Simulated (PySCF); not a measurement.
**Heteronuclear NMR**

Structure with atom numbers: `[SiH3:1][O:2][SiH2:3][O:4][SiH2:5][n:6]1[cH:7][cH:8][n:9][cH:10]1`. Hydrogens are named by the atom that carries them.

[PySCF 2.14.0 with density-fitted response routines: geometry from GFN2-xTB; GIAO PBE0/pcSseg-1 shieldings; rapidly exchanging positions averaged; non-relativistic Hamiltonian; a single conformation; isolated molecule]

Problem. Where does 29Si resonate?

Solution. 
| atoms | environment | σ (ppm) | δ (ppm) |
| --- | --- | --- | --- |
| Si5 | silicon bonded to N, O, 2 H | 389.8 | -40.4 |
| Si1 | silicon bonded to O, 3 H | 391.7 | -42.0 |
| Si3 | silicon bonded to 2 O, 2 H | 393.7 | -43.7 |

Shieldings were converted by a linear fit to measured shifts: 29Si: δ = 279.94 − 0.822σ (rms 8.9 ppm, 72 shifts, 25.8 ppm with the 6 outliers that the fit left out vs TMS, solution or neat liquid). A few per cent of atoms miss by over 2 rms, more outside the fitted compound classes.

On a 600 MHz spectrometer 29Si resonates near 119.2 MHz, so 1 ppm is 119.2 Hz.

Problem. Where does 15N resonate?

Solution. 
| atoms | environment | σ (ppm) | δ (ppm) |
| --- | --- | --- | --- |
| N9 | pyridine-type nitrogen of an azole | -43.5 | -108.0 |
| N6 | pyrrole-type ring nitrogen | 71.9 | -214.3 |

Shieldings were converted by a linear fit to measured shifts: 15N: δ = -148.07 − 0.921σ (rms 6.3 ppm, 71 shifts vs CH3NO2, solution or neat liquid). Occasional misses reach two or three times the rms, and more in compound classes unlike the fitted ones.

On a 600 MHz spectrometer 15N resonates near 60.8 MHz, so 1 ppm is 60.8 Hz.

Problem. Where does 17O resonate?

Solution. 
| atoms | environment | σ (ppm) | δ (ppm) |
| --- | --- | --- | --- |
| O4 | oxygen bonded to 2 Si | 259.7 | 30.2 |
| O2 | oxygen bonded to 2 Si | 292.6 | 0.2 |

Shieldings were converted by a linear fit to measured shifts: 17O: δ = 266.70 − 0.911σ (rms 10.7 ppm, 155 shifts, 12.2 ppm with the 3 outliers that the fit left out vs liquid water, solution or neat liquid). A few per cent of atoms miss by over 2 rms, more outside the fitted compound classes.

On a 500 MHz spectrometer 17O resonates near 67.8 MHz, so 1 ppm is 67.8 Hz.

The PBE0/pcSseg-1 NMR shielding run behind this (20 atoms in its input) needed 61 s on one thread (processor not recorded).
